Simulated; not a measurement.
All-electron atom: Mc in [Rn] 5f14 6d10 7s1.5 7p3.5 (fractional occupations, a model configuration).

All-electron calculation, non-relativistic Kohn-Sham, LDA (Slater exchange, Perdew-Wang correlation), spin-polarised, spherical densities, point nucleus; open shells are filled with parallel spins first (spin-orbit coupling, left out, can overturn this in heavy ions); relativity is left out, which matters for an element this heavy. Program: a radial shooting solver on a logarithmic mesh with Libxc functionals.

Energy parts (eV):
total: -1185772.98
kinetic: 1185518.64
electron-nucleus: -2808364.23
Hartree: 453744.17
exchange-correlation: -16671.56

Orbitals (lengths in bohr, moments of r in powers of bohr; r(90%) holds 90 % of the orbital's charge):
orbital  occ.  eigenvalue (eV)  r(90%)      <r>   <1/r>
1s up       1        -159593.7  0.0233  0.01313   114.4
1s down     1        -159593.7  0.0233  0.01313   114.4
2s up       1        -28982.80  0.0834  0.05453   27.38
2s down     1        -28982.79  0.0834  0.05453   27.38
2p up       3        -28248.87  0.0738  0.04586   27.44
2p down     3        -28248.85  0.0738  0.04586   27.44
3s up       1        -7890.811   0.194   0.1335   10.99
3s down     1        -7890.798   0.194   0.1335   10.99
3p up       3        -7512.574   0.187   0.1259   10.97
3p down     3        -7512.558   0.187   0.1259   10.97
3d up       5        -6802.939   0.166   0.1082   10.95
3d down     5        -6802.925   0.166   0.1082   10.95
4s up       1        -2269.800   0.389   0.2745   5.197
4s down     1        -2269.778   0.389   0.2745   5.197
4p up       3        -2081.616   0.388   0.2711   5.136
4p down     3        -2081.594   0.388   0.2711   5.136
4d up       5        -1726.691   0.383   0.2618   5.018
4d down     5        -1726.669   0.383   0.2618   5.018
4f up       7        -1225.370   0.362   0.2399   4.850
4f down     7        -1225.350   0.362   0.2399   4.850
5s up       1        -578.1988   0.745   0.5319   2.594
5s down     1        -578.1589   0.745   0.5318   2.594
5p up       3        -494.4503   0.765   0.5428   2.515
5p down     3        -494.4083   0.765   0.5428   2.515
5d up       5        -341.2438   0.814   0.5682   2.348
5d down     5        -341.1972   0.814   0.5682   2.348
5f up       7        -142.3971   0.937   0.6309   2.040
5f down     7        -142.3397   0.937   0.6308   2.040
6s up       1        -105.5770    1.52    1.086   1.211
6s down     1        -105.4610    1.52    1.085   1.211
6p up       3         -76.2518    1.65    1.164   1.121
6p down     3         -76.1116    1.65    1.163   1.123
6d up       5         -28.8497    2.09    1.425  0.9061
6d down     5         -28.5381    2.06    1.415  0.9115
7s up       1         -11.1647    3.90    2.700  0.4625
7s down   0.5          -9.8427    3.93    2.703  0.4646
7p up       3          -5.3830    4.86    3.293  0.3773
7p down   0.5          -4.1034    5.12    3.408  0.3680

The highest occupied level is 7p down at -4.103 eV. Summed over all electrons, <r^2> = 105.9 bohr^2, which gives a Langevin (diamagnetic) susceptibility term of -83.8 x 10^-6 cm^3/mol. The spin density at the nucleus is 17.58 e/bohr^3 (1s -0.03, 2s 0.01, 3s 0.01, 4s -0.01, 5s -0.03, 6s -0.16, 7s 17.77).

Time and hardware: the calculation behind this took 0.4 s (wall time) on one thread (processor not recorded).
